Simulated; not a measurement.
Problem. Ionisation of the neptunium ion Np+, [Rn] 5f4 6d1 7s1, to [Rn] 5f5 as the strength of local exchange is varied. Method: Dirac Kohn-Sham, Slater X-alpha exchange (alpha = 2/3 is LDA exchange), no correlation, spin-unpolarised, spherical densities, point nucleus; open shells are shared between the two j in proportion to 2j + 1; computed with a radial shooting solver on a logarithmic mesh with Libxc functionals.

alpha  E(Np+) (hartree)  exchange (hartree)  IE (eV)  -e of the level emptied (eV)  <r> of it (bohr)
0.559       -28780.0798           -387.7932   10.304                 6.061 (6d5/2)             3.181
0.667       -28855.1026           -463.9542    9.910                 6.828 (6d5/2)             3.051
0.69        -28871.1056           -480.2250    9.817                 7.000 (6d5/2)             3.025
0.81        -28954.7464           -565.4086    9.276                 7.944 (6d5/2)             2.897
1.048       -29121.3632           -735.8039    7.973                10.037 (6d5/2)             2.682
x           -29064.5488           -677.5964    8.448                 9.293 (6d5/2)             2.750

Which alpha was used in the last row?

Solution. alpha = 0.967. NIST Atomic Spectra Database: 11.5 +/- 0.4 eV (semi-empirical). The central value is not met in this range of alpha. Spin polarisation and multiplet splitting are left out, so open shells lie too high by an amount that depends on their filling. Sharing an open shell by 2j + 1 raises it above the true ground level by a part of the spin-orbit splitting, which enters the differences from NIST.

Beside tabulated values, note that spin-unpolarised runs miss the spin-polarisation part of the exchange energy of open shells.

Timing: 12 timed runs behind this needed 0.22 to 0.27 s of wall time each (median 0.24 s), on one thread (processor not recorded).
